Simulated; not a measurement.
The numbers below are computed, except where a source is named.
Ru V, 40 electrons, occupied as [Kr] 4d4. Code: a radial shooting solver on a logarithmic mesh with Libxc functionals. Model: scalar-relativistic Kohn-Sham, LDA (Slater exchange, Perdew-Wang correlation), spin-polarised, spherical densities, finite nucleus; open shells are filled with parallel spins first (spin-orbit coupling, left out, can overturn this in heavy ions); Fermi nuclear charge, rms radius 4.4809 fm.

X-ray form factor f0, the Fourier transform of the density (f0(0) = 40):

sin(theta)/lambda (1/angstrom)  f0 (electrons)
0.05                                    39.589
0.1                                     38.419
0.15                                    36.655
0.2                                     34.518
0.25                                    32.227
0.3                                     29.964
0.4                                     25.944
0.5                                     22.814
0.6                                     20.431
0.8                                     16.870
1                                       13.926
1.25                                    10.808
1.5                                      8.514
2                                        6.096

The run behind this took 0.16 s on one thread (processor not recorded).
